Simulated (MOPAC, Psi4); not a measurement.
Intermolecular potential of C2H2 ··· F2 (SMILES C#C and FF). Monomers: optimised at B3LYP-D3(BJ) (def2-TZVP), held rigid. Orientation: lowest of the rigid-body minima from ten starts at GFN2-xTB. R is the distance of the centres of mass, along which the second monomer moves.

Levels: PBE/def2-TZVP, counterpoise-corrected (Psi4); B3LYP/def2-TZVP, counterpoise-corrected (Psi4); PM6, restricted, heats of formation (MOPAC); SAPT0/jun-cc-pVDZ, frozen core (Psi4).

Interaction energies in kJ/mol:

| R / Å | PBE/def2-TZVP | B3LYP/def2-TZVP | PM6 |
|---|---|---|---|
| 2.58 | 26.00 | 29.84 | 17.35 |
| 2.84 | 9.54 | 12.29 | 5.12 |
| 3.04 | 4.01 | 6.33 | 1.67 |
| 3.21 | 1.67 | 3.74 | 0.51 |
| 3.45 | 0.21 | 1.97 | -0.01 |
| 3.62 | -0.18 | 1.37 | -0.08 |
| 3.88 | -0.34 | 0.90 | -0.06 |
| 4.21 | -0.26 | 0.60 | -0.01 |
| 4.68 | -0.08 | 0.35 | 0.01 |
| 5.44 | 0.05 | 0.13 | 0.02 |
| 6.44 | 0.04 | 0.04 | 0.01 |
| 7.67 | 0.02 | 0.02 | 0.01 |

Q: Estimate the SAPT0/jun-cc-pVDZ values at these points.

A: 2.58: 27.83; 2.84: 10.30; 3.04: 4.51; 3.21: 2.06; 3.45: 0.47; 3.62: 0.00; 3.88: -0.26; 4.21: -0.29; 4.68: -0.19; 5.44: -0.07; 6.44: -0.02; 7.67: 0.00 (kJ/mol).
